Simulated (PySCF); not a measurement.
## `C=C(C)[C@H](C)CC`, C$_{7}$H$_{14}$

Molfile (atoms numbered from 1):
```
C7H14
     RDKit          3D

 21 20  0  0  0  0  0  0  0  0999 V2000
   -1.2040   -1.8259    0.8239 C   0  0  0  0  0  0  0  0  0  0  0  0
   -0.9344   -0.7598    0.0613 C   0  0  0  0  0  0  0  0  0  0  0  0
   -1.5695   -0.5793   -1.2862 C   0  0  0  0  0  0  0  0  0  0  0  0
    0.0247    0.3144    0.5328 C   0  0  2  0  0  0  0  0  0  0  0  0
   -0.6834    1.6534    0.7386 C   0  0  0  0  0  0  0  0  0  0  0  0
    1.2328    0.4729   -0.3995 C   0  0  0  0  0  0  0  0  0  0  0  0
    2.0315   -0.8030   -0.6034 C   0  0  0  0  0  0  0  0  0  0  0  0
   -0.7339   -1.9542    1.8035 H   0  0  0  0  0  0  0  0  0  0  0  0
   -1.9017   -2.6031    0.4980 H   0  0  0  0  0  0  0  0  0  0  0  0
   -2.1516    0.3556   -1.3354 H   0  0  0  0  0  0  0  0  0  0  0  0
   -2.2451   -1.4122   -1.5252 H   0  0  0  0  0  0  0  0  0  0  0  0
   -0.8104   -0.5183   -2.0837 H   0  0  0  0  0  0  0  0  0  0  0  0
    0.4101   -0.0151    1.5143 H   0  0  0  0  0  0  0  0  0  0  0  0
    0.0063    2.3949    1.1714 H   0  0  0  0  0  0  0  0  0  0  0  0
   -1.5428    1.5498    1.4180 H   0  0  0  0  0  0  0  0  0  0  0  0
   -1.0522    2.0672   -0.2136 H   0  0  0  0  0  0  0  0  0  0  0  0
    0.8920    0.8655   -1.3746 H   0  0  0  0  0  0  0  0  0  0  0  0
    1.8859    1.2574    0.0204 H   0  0  0  0  0  0  0  0  0  0  0  0
    1.4209   -1.5933   -1.0674 H   0  0  0  0  0  0  0  0  0  0  0  0
    2.9075   -0.6310   -1.2472 H   0  0  0  0  0  0  0  0  0  0  0  0
    2.3952   -1.2006    0.3580 H   0  0  0  0  0  0  0  0  0  0  0  0
  1  2  2  0
  2  3  1  0
  2  4  1  0
  4  5  1  0
  4  6  1  0
  6  7  1  0
  1  8  1  0
  1  9  1  0
  3 10  1  0
  3 11  1  0
  3 12  1  0
  4 13  1  1
  5 14  1  0
  5 15  1  0
  5 16  1  0
  6 17  1  0
  6 18  1  0
  7 19  1  0
  7 20  1  0
  7 21  1  0
M  END
```

Computed with quadratic response CAM-B3LYP/aug-cc-pVDZ first hyperpolarisability, Taylor convention, gas phase in PySCF 2.14.0. Geometry: PBE0-D3(BJ)/def2-SVP.

(1) Give the tensor of the second harmonic β(−2ω;ω,ω) at 1064 nm in the axes of these coordinates.

Answers

(1) In au, Taylor convention; rows are the first index (the induced dipole):
|  | xx | yy | zz | xy | xz | yz |
| --- | --- | --- | --- | --- | --- | --- |
| x | +18.5 | +12.4 | +12.7 | +19.9 | -15.9 | +4.0 |
| y | +21.5 | +23.8 | +6.8 | +12.0 | +3.2 | -12.6 |
| z | -17.3 | -14.0 | -37.0 | +3.8 | +12.9 | +5.8 |

Norm of βᵢ = ⅓ Σⱼ (βᵢⱼⱼ + βⱼᵢⱼ + βⱼⱼᵢ): 94.0 au, hyper-Rayleigh value 35.5 au.

Time and hardware: the PySCF run behind this (21 atoms in its input) needed 59 s on one thread of Intel Xeon Platinum 8559C, with a peak memory of 1.2 GiB. The host was shared, so the time is rough.
